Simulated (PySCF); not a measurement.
Order these species by their calculated properties.

Species are written as SMILES; each is one conformer at its optimised geometry, gas phase, non-relativistic unless stated; the electronic structure was computed with PySCF and density fitting.

Dipoles, sizes and rotational constants follow the conformer. The torsions of the flexible species, by atom-mapped SMILES:
- `[CH3:1][Si:2]([C:3]#[N:4])([C:5]#[N:6])[CH2:7][SiH3:8]`: C1–Si2–C7–Si8 55°
- `[CH:1]#[C:2][Si@:3]([SiH3:4])([C:5]#[N:6])[NH:7][CH3:8]`: C2–Si3–N7–C8 60°
- `[CH3:1][NH:2][SiH2:3][C:4]#[C:5][SiH2:6][C:7]#[N:8]`: C1–N2–Si3–C4 176°
- `[CH:1]#[C:2][Si@:3]1([F:4])[CH:5]=[C:6]([CH2:7][F:8])[SiH2:9]1`: C5–C6–C7–F8 -169°
- `[CH3:1][C:2]#[C:3][SiH2:4][Si@@H:5]([NH2:6])[C:7]#[N:8]`: C3–Si4–Si5–N6 -36°, H–N6–Si5–Si4 35°, H–N6–Si5–Si4 178°
- `[CH2:1]=[N:2][C@H:3]1[SiH2:4][C@H:5]([C:6]#[N:7])[SiH2:8]1`: C1–N2–C3–Si4 132°

Task: Rank by dipole moment, lowest first (CAM-B3LYP/def2-SVPD at GFN2-xTB geometries).
A. `C#C[Si@]([SiH3])(C#N)NC`
B. `CN[SiH2]C#C[SiH2]C#N`
C. `C([Si](C)(C[SiH3])C#N)#N`
D. `C#C[Si@]1(F)C=C(CF)[SiH2]1`

Result: D (1.71 D), B (3.81 D), A (4.53 D), C (5.22 D).

Task: By how much do the two ends of that ranking differ?

Result: By 3.51 D, between `C[Si](C#N)(C#N)C[SiH3]` and `C#C[Si@]1(F)C=C(CF)[SiH2]1`.

Task: Rank by lowest triplet excitation (Tamm–Dancoff), lowest first (TDA CAM-B3LYP/def2-SVPD at GFN2-xTB geometries).
A. `N#C[Si](C#N)(C[SiH3])C`
B. `N(C)[Si@](C#C)(C#N)[SiH3]`
C. `CN[SiH2]C#C[SiH2]C#N`
D. `C#C[Si@]1(F)C=C(CF)[SiH2]1`

Result: D (4.23 eV), C (4.69 eV), B (4.92 eV), A (5.94 eV).

Task: Rank by lowest singlet excitation, lowest first (TDDFT CAM-B3LYP/def2-SVPD at GFN2-xTB geometries).
A. `C[Si](C#N)(C#N)C[SiH3]`
B. `C=N[C@H]1[SiH2][C@H](C#N)[SiH2]1`
C. `CN[SiH2]C#C[SiH2]C#N`
D. `CC#C[SiH2][Si@@H](N)C#N`

Result: B (5.00 eV), C (5.56 eV), D (5.92 eV), A (7.08 eV).

Task: Rank by HOMO energy, lowest first (CAM-B3LYP/def2-SVPD at GFN2-xTB geometries).
A. `C=N[C@H]1[SiH2][C@H](C#N)[SiH2]1`
B. `C([SiH2]C#N)#C[SiH2]NC`
C. `C#C[Si@]1(F)C=C(CF)[SiH2]1`
D. `C[Si](C#N)(C#N)C[SiH3]`

Result: D (-10.88 eV), C (-9.25 eV), A (-9.05 eV), B (-8.47 eV).

Task: Rank by HOMO–LUMO gap, highest first (CAM-B3LYP/def2-SVPD at GFN2-xTB geometries).
A. `C#C[Si@]([SiH3])(C#N)NC`
B. `C#C[Si@]1(F)C=C(CF)[SiH2]1`
C. `C[Si](C#N)(C[SiH3])C#N`
D. `CN[SiH2]C#C[SiH2]C#N`

Result: C (10.81 eV), B (9.13 eV), A (8.70 eV), D (8.44 eV).

Task: Rank by electronic spatial extent ⟨r²⟩ about the centre of nuclear charge, lowest first (CAM-B3LYP/def2-SVPD at GFN2-xTB geometries).
A. `C#C[Si@]([SiH3])(C#N)NC`
B. `C[Si](C#N)(C#N)C[SiH3]`
C. `CN[SiH2]C#C[SiH2]C#N`
D. `CC#C[SiH2][Si@@H](N)C#N`
E. `C=N[C@H]1[SiH2][C@H](C#N)[SiH2]1`
F. `C#C[Si@]1(F)C=C(CF)[SiH2]1`

Result: E (1508 bohr²), A (1530 bohr²), B (1625 bohr²), D (1912 bohr²), F (1956 bohr²), C (2619 bohr²).

Cost: 6 timed runs behind this (TDDFT CAM-B3LYP/def2-SVPD; inputs of 15 to 16 atoms) needed 1.7 to 2.2 min of wall time each (median 1.9 min), on one thread of Arm Neoverse N1 or Arm Neoverse V1. The hosts were shared with other jobs, which can slow a run.
